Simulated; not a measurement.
Computed with an electronic-structure code on PBE0-D4/def2-TZVP structures; ΔE is electronic, products minus reactants. CCSD(T)/CBS adds triple-zeta CCSD(T) − MP2 to the extrapolated MP2 energy (def2 sets, frozen cores). Functionals use def2-TZVPP. For Ga outer-core shells are correlated without core-valence functions, which leaves a few kJ/mol of doubt a bond. Scalar relativity is left out up to krypton. Each species was taken in one conformer, which may not be the lowest.

Consider the redistribution: `F[BH][GaH][F]` + `O=CN[SiH3]` → `FBN[SiH3]` + `O=[CH][GaH][F]`.

```
         species  PBE energy (Eh)
 `F[BH][GaH][F]`      -2150.22869
    `O=CN[SiH3]`       -460.34093
     `FBN[SiH3]`       -471.78111
`O=[CH][GaH][F]`      -2138.81615
```

(1) Work out ΔE.

Largest T1 diagnostic among the species: 0.016.

Answers

(1) ΔE = (-471.78111) + (-2138.81615) − (-2150.22869) − (-460.34093) = -0.02764 Eh = -72.6 kJ/mol. CCSD(T)/CBS gives -86.6 kJ/mol.

Leaving LDA and LC-ωPBE aside and taking each functional with its dispersion term where it has one, the values, not all of them listed here, spread over 13.8 kJ/mol, from B2PLYP to revPBE-D4. LDA lies +5.4 kJ/mol from PBE without D4.

Wall-clock times of runs on species here (6 to 9 atoms): revPBE-D4/def2-TZVPP single point (4 runs), 1.2 to 2.1 s each; PBE0-D4/def2-TZVP vibrational analysis (4 runs), 58 s to 1.8 min each. They ran on 2 threads of various Arm Neoverse and Intel Xeon processors. The hosts were shared with other jobs. The program was a development build.
